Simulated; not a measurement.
Q: These are the eigenvalues of the occupied orbitals of an atom or ion with whole-number occupations (hartree). Calculated with a radial shooting solver on a logarithmic mesh with Libxc functionals: scalar-relativistic Kohn-Sham, PBEsol, spin-polarised, spherical densities, point nucleus.

| orbital | eigenvalue |
|---|---|
| 1s up | -4043.840 |
| 1s down | -4043.838 |
| 2s up | -750.1803 |
| 2s down | -750.1781 |
| 2p up | -627.5981 |
| 2p down | -627.5958 |
| 3s up | -188.2961 |
| 3s down | -188.2945 |
| 3p up | -154.0907 |
| 3p down | -154.0890 |
| 3d up | -123.4847 |
| 3d down | -123.4827 |
| 4s up | -47.61165 |
| 4s down | -47.60893 |
| 4p up | -36.43315 |
| 4p down | -36.43038 |
| 4d up | -24.86884 |
| 4d down | -24.86569 |
| 4f up | -12.48454 |
| 4f down | -12.48119 |
| 5s up | -10.78560 |
| 5s down | -10.77759 |
| 5p up | -7.37611 |
| 5p down | -7.36837 |
| 5d up | -3.71314 |
| 5d down | -3.70310 |
| 6s up | -2.05192 |
| 6s down | -2.00938 |
| 6p up | -1.20754 |
| 6p down | -1.15058 |
| 6d up | -0.40563 |
| 7s up | -0.40332 |
| 7s down | -0.36923 |

Which element is it, and in what charge state? The configuration may be excited. Open shells, if any, are filled with parallel spins first.

A: Z = 90, thorium, charge +1: Th+ in [Hg] 6p5 6d2 7s2. The list shows which subshells hold electrons but not how many an open one holds; the 1s level, -4043.8 hartree, gives Z - s = 89.9 by -(Z - s)^2/2, which with screening and relativity narrows Z to a few neighbours, and the depths of the outer levels then fix element, charge and occupations together.

Time and hardware: the run behind this took 0.49 s of wall time on one thread (processor not recorded).
